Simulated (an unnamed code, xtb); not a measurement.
**Relative energy of two isomers of C5H4O2S2**

We compare X, `O=C(O)c1ccc(S)s1`, a singlet, with Y, `O=c1occc(S)c1S`, a singlet. Both are isolated molecules in the gas phase, relaxed with PBE0-D3(BJ)/def2-SVP; the shapes shown needn't be the lowest conformers.

X (Å):

| atom | x (Å) | y (Å) | z (Å) |
| --- | --- | --- | --- |
| C | 0.4999 | 4.4946 | -1.0168 |
| C | -0.2692 | 3.2771 | -1.2676 |
| C | -1.1520 | 2.6088 | -0.4507 |
| C | -1.6997 | 1.4577 | -1.0596 |
| C | -1.2202 | 1.2671 | -2.3422 |
| O | 1.2541 | 5.0053 | -1.8087 |
| O | 0.2765 | 4.9951 | 0.2080 |
| S | -1.5972 | -0.0033 | -3.4869 |
| S | -0.1006 | 2.4952 | -2.8017 |
| H | 0.8254 | 5.7907 | 0.2756 |
| H | -1.3882 | 2.9510 | 0.5571 |
| H | -2.4181 | 0.7906 | -0.5820 |
| H | -2.4581 | -0.6479 | -2.6722 |

Y (Å):

```xyz
13

C     0.1075    3.6023   -2.0567
C     0.7822    2.6552    0.0227
C    -0.3622    1.9609    0.1809
C    -1.3787    2.0724   -0.8265
C    -1.1609    2.8962   -1.9051
O     0.4129    4.3040   -2.9864
O     1.0156    3.4313   -1.0404
S    -2.8416    1.1472   -0.5750
S    -2.3555    3.1778   -3.1553
H     1.6171    2.6502    0.7248
H    -0.5023    1.3249    1.0549
H    -3.3121    1.2731   -1.8378
H    -1.4643    3.8305   -3.9408
```

Question: Which of the two would you expect CCSD(T)/def2-SVP + ΔMP2/def2-TZVPP electronic energies to favour?

Answer: Structure X; the calculation gives E(Y) − E(X) = +68.8 kJ/mol.

Level by level:

```tsv
level	geometry	E(Y) − E(X) (kJ/mol)	departure from the last row (kJ/mol)	job, with rough time for the two
GFN2-xTB	GFN2-xTB	+24.6	−44.2	optimisation
HF/STO-3G	GFN2-xTB	+66.8	−2.0	single point, 0.44 s
r2SCAN-D4/def2-SVP	GFN2-xTB	+62.2	−6.6	single point, 4 s
PBE0-D3(BJ)/def2-SVP	PBE0-D3(BJ)/def2-SVP	+48.7	−20.1	optimisation, 82 s
HF/def2-SVP	PBE0-D3(BJ)/def2-SVP	+62.9	−5.9	part of the CCSD(T) run
MP2/def2-SVP	PBE0-D3(BJ)/def2-SVP	+75.2	+6.4	part of the CCSD(T) run
CCSD(T)/def2-SVP	PBE0-D3(BJ)/def2-SVP	+59.5	−9.2	single point
CCSD(T)/def2-SVP + ΔMP2/def2-TZVPP	PBE0-D3(BJ)/def2-SVP	+68.8		single point, 1.7 min
```

As drawn, Y has 1 C–O, 2 C=C, 1 C–C, 1 C–S, 1 S–H in place of 3 C∷C, 2 C∷S, 1 O–H (∷ is an aromatic bond). Structure X has a 5-membered ring (with an aromatic ring), Y a 6-membered ring.

None of the levels shown reverses the order. The largest departure from CCSD(T)/def2-SVP + ΔMP2/def2-TZVPP is that of GFN2-xTB, 44.2 kJ/mol. The last row adds to CCSD(T) the change of the MP2 difference between the two basis sets, here +9.2 kJ/mol.

With thermal terms from frequencies at re-optimised GFN2-xTB minima (ideal gas, soft modes damped towards free rotors, one conformer each, 298.15 K, 1 atm): on the last row, ΔE + ΔZPE = +63.6, ΔH = +62.6, ΔG = +66.2 kJ/mol.

The correlated steps freeze 17 core orbitals. Codes used: unnamed code, xtb 6.7.1; the last row on 4 threads of Arm Neoverse V2 on a shared host.

Wall-clock times with 13 atoms in the input: unnamed code (10 runs), 0.22 to 71 s each. They ran on 4 threads of Arm Neoverse V2. Each time covers all that its run computed. The machines were shared with other jobs. The unnamed code was a development build.
